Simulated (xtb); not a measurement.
The aim was a calculation of C2H6N (SMILES [CH2]CN), doublet, at a GFN2-xTB geometry with GFN2-xTB with ALPB(water) (xtb).

Input for xtb:
```
$ xtb mol.xyz --gfn 2 --chrg 0 --uhf 1 --json

# file mol.xyz
8

C     1.23751548    0.19939039   -0.32137329
C     0.07136146   -0.37561144    0.36478766
N    -1.18022466    0.14452210   -0.15164343
H     2.22429519   -0.11624055   -0.04925947
H     1.10520449    0.90202772   -1.11776832
H     0.18451177   -0.22258751    1.46245244
H     0.04976662   -1.47072103    0.22913017
H    -1.18951019    1.15734169   -0.10872921
H    -1.96595694   -0.20414861    0.38519221
```

What the program printed (banner, timings and long lists left out):

```
   ID    Z sym.   atoms
    1    6 C      1, 2
    2    7 N      3
    3    1 H      4-8

           -------------------------------------------------
          |                Calculation Setup                |
           -------------------------------------------------

           -------------------------------------------------
          |                 G F N 2 - x T B                 |
           -------------------------------------------------

          ...................................................
          :                      SETUP                      :
          :.................................................:
          :  # basis functions                  17          :
          :  # atomic orbitals                  17          :
          :  # shells                           11          :
          :  # electrons                        18          :
          :  max. iterations                   250          :
          :  Hamiltonian                  GFN2-xTB          :
          :  restarted?                      false          :
          :  GBSA solvation                  false          :
          :  PC potential                    false          :
          :  electronic temp.          300.0000000     K    :
          :  accuracy                    1.0000000          :
          :  -> integral cutoff          0.2500000E+02      :
          :  -> integral neglect         0.1000000E-07      :
          :  -> SCF convergence          0.1000000E-05 Eh   :
          :  -> wf. convergence          0.1000000E-03 e    :
          :  Broyden damping             0.4000000          :
          :  net charge                          0          :
          :  unpaired electrons                  1          :
          ...................................................

 iter      E             dE          RMSdq      gap      omega  full diag
   1     -9.6186912 -0.961869E+01  0.476E+00    0.34       0.0  T
   2     -9.1372681  0.481423E+00  0.869E+00    1.12       1.0  T
   3     -9.5937168 -0.456449E+00  0.401E+00    0.50       1.0  T
   4     -9.5718223  0.218945E-01  0.390E+00    0.31       1.0  T
   5     -9.6277726 -0.559503E-01  0.276E+00    0.38       1.0  T
   6     -9.5553266  0.724460E-01  0.415E+00    0.25       1.0  T
   7     -9.6799372 -0.124611E+00  0.125E+00    0.24       1.0  T
   8     -9.6522405  0.276967E-01  0.222E+00    0.23       1.0  T
   9     -9.6908887 -0.386483E-01  0.294E-01    0.24       1.0  T
[...]
         :: total energy              -9.574163947337 Eh    ::
[...]
     1   6 C        2.836    -0.087    30.170     9.001
     2   6 C        3.729     0.029    20.184     6.414
     3   7 N        1.772    -0.399    31.282     8.282
     4   1 H        0.926     0.046     2.372     2.408
     5   1 H        0.927     0.068     2.104     2.268
     6   1 H        0.921     0.129     1.544     1.943
     7   1 H        0.923     0.099     1.795     2.096
     8   1 H        0.860     0.115     1.662     2.020

 Mol. C6AA /au·bohr⁶  :        502.140302
 Mol. C8AA /au·bohr⁸  :      10750.277628
 Mol. α(0) /au        :         34.431742

Wiberg/Mayer (AO) data.
largest (>0.10) Wiberg bond orders for each atom

 ---------------------------------------------------------------------------
     #   Z sym  total        # sym  WBO       # sym  WBO       # sym  WBO
 ---------------------------------------------------------------------------
     1   6 C    3.915 --     2 C    1.143     4 H    0.982     5 H    0.981
                             3 N    0.678
     2   6 C    3.994 --     1 C    1.143     3 N    1.133     7 H    0.883
                             6 H    0.831
     3   7 N    2.881 --     2 C    1.133     8 H    0.971     1 C    0.678
     4   1 H    0.998 --     1 C    0.982
     5   1 H    0.995 --     1 C    0.981
     6   1 H    0.979 --     2 C    0.831
     7   1 H    0.987 --     2 C    0.883
     8   1 H    0.986 --     3 N    0.971
 ---------------------------------------------------------------------------

Topologies differ in total number of bonds
Writing topology from bond orders to xtbtopo.mol

molecular dipole:
                 x           y           z       tot (Debye)
 q only:        0.821      -0.132       0.414
   full:        1.198       0.128       0.606       3.428
molecular quadrupole (traceless):
                xx          xy          yy          xz          yz          zz
 q only:       -2.138      -0.371       1.257      -0.400      -0.793       0.882
  q+dip:       -4.114      -0.995       2.529      -0.416      -1.460       1.585
   full:       -4.173      -1.208       2.455      -0.597      -1.011       1.718

           -------------------------------------------------
          | TOTAL ENERGY               -9.574163947337 Eh   |
          | GRADIENT NORM               0.072486473437 Eh/α |
          | HOMO-LUMO GAP               0.226259469346 eV   |
           -------------------------------------------------

normal termination of xtb
```

**Question.** Why isn't this the intended calculation, and what should change?

**Answer.** The first line of the XYZ file counts one atom too few, so xtb drops the last H and computes C2H5N. The command also lacks `--alpb water`, so the run is in the gas phase. The run ends without an error, but with the wrong result: -9.57416 Eh against -10.15598 Eh for the correct input (365.1 kcal/mol, nearly all of it from the missing atom). Signs: gap 0.23 eV in place of 9.64 eV; gradient norm 0.072 Eh/bohr in place of 0.003 Eh/bohr. Mend: give the true count and add `--alpb water`.
```diff
-$ xtb mol.xyz --gfn 2 --chrg 0 --uhf 1 --json
+$ xtb mol.xyz --gfn 2 --chrg 0 --uhf 1 --alpb water --json
 # file mol.xyz
-8
+9
```
